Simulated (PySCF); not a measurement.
Geometry (Å), atoms numbered from 1 in this order:
```xyz
29

W    -1.396   -1.409   -0.008
Cl   -1.121   -1.083    2.316
Cl   -1.059   -1.114   -2.327
O    -3.083   -1.184   -0.043
O    -1.145   -3.092    0.014
N     1.126   -1.012   -0.007
C     1.773   -1.300    1.280
C     1.759   -1.888   -1.004
C     1.319    0.400   -0.370
C     0.380    1.323    0.383
N    -1.028    1.117    0.010
C    -1.315    1.770   -1.275
C    -1.916    1.735    1.006
H     2.869   -1.190    1.182
H     1.540   -2.328    1.587
H     1.410   -0.632    2.067
H     2.849   -1.708   -1.036
H     1.328   -1.710   -1.995
H     1.574   -2.935   -0.730
H     1.147    0.492   -1.452
H     2.366    0.703   -0.182
H     0.672    2.375    0.203
H     0.467    1.147    1.465
H    -1.220    2.866   -1.167
H    -2.337    1.525   -1.591
H    -0.636    1.422   -2.059
H    -1.750    2.827    1.043
H    -2.959    1.539    0.726
H    -1.737    1.302    1.995
```

Geometry: PBE0-D3(BJ)/def2-SVP; GIAO absolute shieldings from PySCF 2.14, gas phase, scalar relativity only through the core potential, averaged over equivalent atoms.

At wB97X-D/pcSseg-1 (def2-TZVP on W) (338 basis functions):
```csv
atoms,σ (ppm)
Cl2/Cl3,806.7
O4/O5,-595.1
N6/N11,213.5
C9/C10,127.9
C7/C8/C12/C13,133.0
H14/H15/H16/H17/H18/H19/H24/H25/H26/H27/H28/H29,28.73
H20/H21/H22/H23,29.28
```

**Question.** Predict the values at PBE0/pcSseg-1 (def2-TZVP on W) on the same geometry.

**Answer.** 
```json
{"atoms": "Cl2/Cl3", "σ at PBE0/pcSseg-1 (def2-TZVP on W)": "772.2", "change": "-34.5"}
{"atoms": "O4/O5", "σ at PBE0/pcSseg-1 (def2-TZVP on W)": "-597.0", "change": "-1.9"}
{"atoms": "N6/N11", "σ at PBE0/pcSseg-1 (def2-TZVP on W)": "209.6", "change": "-3.9"}
{"atoms": "C9/C10", "σ at PBE0/pcSseg-1 (def2-TZVP on W)": "127.5", "change": "-0.4"}
{"atoms": "C7/C8/C12/C13", "σ at PBE0/pcSseg-1 (def2-TZVP on W)": "132.9", "change": "-0.1"}
{"atoms": "H14/H15/H16/H17/H18/H19/H24/H25/H26/H27/H28/H29", "σ at PBE0/pcSseg-1 (def2-TZVP on W)": "28.60", "change": "-0.13"}
{"atoms": "H20/H21/H22/H23", "σ at PBE0/pcSseg-1 (def2-TZVP on W)": "29.14", "change": "-0.14"}
```

The largest change is at Cl2/Cl3 (chlorine bonded to W). Cost: 338 basis functions.

W is described by an effective core potential, so it has no shielding of its own here; spin–orbit effects on the atoms bonded to it, which can be large, are absent, and the values of these neighbours are rough. The averaged H atoms aren't alike in the static structure (σ from 28 to 30 ppm); the average presumes fast exchange among these sites.

Wall-clock times with 29 atoms in the input: PBE0/pcSseg-1 W:def2-TZVP NMR shielding, 1.7 min; wB97X-D/pcSseg-1 W:def2-TZVP NMR shielding, 1.8 min. They ran on 2 threads of Intel Xeon 6975P-C. This isn't a like-for-like benchmark. The hosts were shared with other jobs.
